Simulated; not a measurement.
Ideal-gas functions of Cl$_{2}$H$_{2}$InN, SMILES `[NH2][In]([Cl])[Cl]` at 500 K and 1 bar, from a frequency run at PBE0-D4/def2-TZVP.

Molar mass 201.75 g/mol, point group Cs (symmetry number 1), electronic degeneracy 1, moments of inertia 157.839, 276.164, 433.297 u Å². Harmonic wavenumbers (cm⁻¹, unscaled): 91, 102, 118, 279, 357, 384, 440, 635, 812, 1549, 3563, 3669.

Use S(trans) = R[1.5 ln M + 2.5 ln T − 1.1517]; rotational temperatures θ = 24.2544 K / I; S(rot) = R[ln(√π/σ · √(T³/θAθBθC)) + 1.5]; for each mode x = 1.438777 ν̃/T, S = R[x/(eˣ − 1) − ln(1 − e⁻ˣ)] and H = RT x/(eˣ − 1); 1 cm⁻¹ = 0.0119627 kJ/mol; R = 8.31446 J/(mol·K).

Task: By hand: the entropy, in J/(mol·K).

Result: Translation 185.8. Rotation: θ = 0.1537, 0.0878, 0.056 K, giving 124.6. Vibration, mode by mode: 19.48, 18.54, 17.33, 10.36, 8.45, 7.89, 6.89, 4.37, 2.92, 0.53, 0.00, 0.00, in all 96.8. Electronic 0.0. Sum 407.2 J/(mol·K).

Task: By hand: H − E and G − E in kJ/mol, counted from the electronic energy.

Result: Zero-point energy ½ × 11999 × 0.0119627 = 71.8; thermal vibration 22.9; translation, rotation and pV give 4 RT = 16.6. H − E = 111.3 kJ/mol, and G − E = 111.3 − 500 × 407.2/1000 = -92.3 kJ/mol.

Vibration gives 24 % of the entropy, 55.4 J/(mol·K) of it from the modes under 150 cm⁻¹: soft modes count most, and the harmonic formula is weakest for them. The sum counts one conformer and one mirror image; others add a mixing term.

Wall times of runs on this molecule (6 atoms): PBE0-D4/def2-TZVP relaxation, 40 s; PBE0-D4/def2-TZVP vibrational analysis, 2.7 min. They ran on 2 threads (processor not recorded). The program was a development build.
